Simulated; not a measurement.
`B/C(O)=C(\O)F` + `CB[SiH2]S` → `BS[SiH2]BC` + `O/C=C(\O)F`  (ligand exchange at a B–C bond)

Gas-phase electronic energies from the program, PBE0-D4/def2-TZVP geometries. CCSD(T)/CBS is the MP2 limit (def2-TZVPP, def2-QZVPP) plus CCSD(T) − MP2 in def2-TZVPP, frozen cores. Double bonds are as drawn, so ΔE can hold a change between cis and trans. DFT in def2-TZVPP. B3LYP here is the variant with VWN-RPA as its local correlation; programs differ in this. One conformer a species, not always the lowest.

`B/C(O)=C(\O)F`:

Z-matrix (Å, degrees):
```
B
C 1 1.492
H 1 1.204 2 120.8
H 1 1.197 2 121.1 3 -180.0
O 2 1.378 1 125.4 3 180.0
C 2 1.367 1 119.8 3 -0.0
H 5 0.960 2 107.2 1 -0.0
O 6 1.313 2 127.9 1 0.0
F 6 1.304 2 121.5 1 -180.0
H 8 0.970 6 107.3 2 -0.0
```

`CB[SiH2]S`:

Z-matrix (Å, degrees):
```
C
B 1 1.547
H 1 1.092 2 114.7
H 1 1.106 2 102.9 3 -113.9
H 1 1.091 2 116.2 3 130.8
Si 2 2.016 1 124.3 3 -153.4
H 2 1.201 1 119.2 3 30.3
S 6 2.149 2 108.6 1 1.6
H 6 1.492 2 110.1 1 122.4
H 6 1.492 2 111.0 1 -119.7
H 8 1.343 6 95.9 2 179.7
```

`BS[SiH2]BC`:

```xyz
13

B     2.311   -0.052    0.674
S     2.070   -0.316   -1.062
Si    0.057   -1.155   -1.080
B    -1.022    0.494   -0.695
C    -1.566    0.869    0.707
H     3.352    0.428    1.003
H     1.477   -0.347    1.476
H    -0.121   -1.731   -2.440
H    -0.001   -2.256   -0.081
H    -1.210    1.237   -1.618
H    -1.602    1.942    0.905
H    -2.622    0.545    0.658
H    -1.124    0.342    1.553
```

`O/C=C(\O)F`:

Cartesian coordinates in Å:
```
O -1.061 -0.346 0.927
C 0.283 -0.239 0.616
C 0.593 0.081 -0.635
O -0.265 0.373 -1.609
F 1.837 0.121 -1.067
H -1.265 0.250 1.653
H 1.030 -0.509 1.350
H -1.150 0.269 -1.234
```

```
             level  ΔE (kJ/mol)  difference from CCSD(T)/CBS
           PBE0-D4        -29.2                          9.3
               PBE        -22.7                         15.8
              PBE0        -28.0                         10.5
             B3LYP        -27.8                         10.7
     HF/def2-TZVPP        -38.6                         -0.1
    MP2/def2-TZVPP        -39.3                         -0.8
CCSD(T)/def2-TZVPP        -38.4                          0.1
     HF/def2-QZVPP        -37.5                          1.0
SCS-MP2/def2-QZVPP        -40.3                         -1.8
     MP2/CBS(def2)        -39.4                         -0.9
       CCSD(T)/CBS        -38.5                            0
```

Largest T1 diagnostic among the species: 0.014.

From PBE to PBE0 (25 % exact exchange), in def2-TZVPP and without D4, ΔE moves by −5.2 kJ/mol.

CCSD(T)/CBS has its own doubt, a few kJ/mol and more with outer-core shells, so smaller differences from it don't rank the levels.

Wall-clock times of runs on species here (8 to 13 atoms): PBE0-D4/def2-TZVPP single point (4 runs), 2.1 to 6.5 s each on 2 to 4 threads; MP2/def2-QZVPP single point (4 runs), 15 to 50 s each on 2 to 4 threads; PBE0-D4/def2-TZVP relaxation (4 runs), 19 s to 2 min each on 2 to 4 threads; PBE0-D4/def2-TZVP vibrational analysis (2 runs), 89 s to 2.7 min each on 2 threads; CCSD(T)/def2-TZVPP single point (4 runs), 87 s to 6 min each on 2 to 4 threads. They ran on various AMD EPYC and Arm Neoverse processors. The hosts were shared with other jobs. The program was a development build.
